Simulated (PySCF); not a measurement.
# Finite-field polarisability of Cl²⁺ (chlorine, charge +2)

[Ne] 3s2 3p3, high-spin 4S determinant. Computed with PySCF 2.14 in dyall-av3z (19s12p3d2f, 84 functions), with no relativity, point nucleus. Frozen: [Ne]. Energy changes in a uniform field (μhartree):

| axis | F (au) | HF | MP2 | CCSD | CCSD(T) |
| --- | --- | --- | --- | --- | --- |
| x | 0.0058 | -99.951 | -96.110 | -95.917 | -95.804 |
| x | 0.0116 | -399.832 | -384.474 | -383.705 | -383.255 |

Task: Derive α along x at CCSD(T) from the two fields.

Result: With ΔE = −αF²/2 − γF⁴/24, α = −(16 ΔE(F) − ΔE(2F))/(6F²) = 5.696 bohr³.

Task: And the mean polarisability at each level?

Result: HF 5.942, MP2 5.714, CCSD 5.702, CCSD(T) 5.696 bohr³.
